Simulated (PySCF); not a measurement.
IRb, triplet, at the geometry of the source list (a higher spin typed on purpose: for a closed-shell molecule this is an excited state) (core potentials on I, Rb), with bond 1-2 at 3.0 times its length.

Input for PySCF:
```python
from pyscf import gto, scf

mol = gto.Mole()
mol.atom = '''
    Rb   -5.448000   -3.870000   -4.641500
    I     1.089600    0.774000    0.928300
'''
mol.basis = 'def2-svp'
mol.ecp = {'I': 'def2-svp', 'Rb': 'def2-svp'}
mol.charge = 0
mol.spin = 2
mol.verbose = 4
mol.build()

mf = scf.UHF(mol)
mf.kernel()
mo_i, mo_e, stable_i, stable_e = mf.stability(internal=True, external=True, return_status=True, nroots=6, tol=1e-6)
print('internally stable:', stable_i, ' externally stable:', stable_e)
if not stable_i:
    umf = mf.copy()
    umf.scf_summary = {}
    umf.kernel(umf.make_rdm1(mo_i, mf.mo_occ))
```

### Question
What does this run give for the <S^2>, dipole moment, number of basis functions, Mulliken (on the basis functions themselves) charges in atom order, total energy, nuclear repulsion energy?

### Answer

| Item | Result |
|---|---|
| <S^2> | 2.006 |
| dipole moment | 0.09 D |
| number of basis functions | 50 |
| Mulliken (on the basis functions themselves) charges in atom order | Rb1 0.00, I2 0.00 |
| total energy | -320.4520 Eh |
| nuclear repulsion energy | 12.1947 Eh |

These values belong to the state on which the first SCF converged. The stability analysis finds it internally unstable, and the second SCF ends only slightly lower, at -320.45199 Eh against -320.45198 Eh, with the same <S^2> of 2.006.
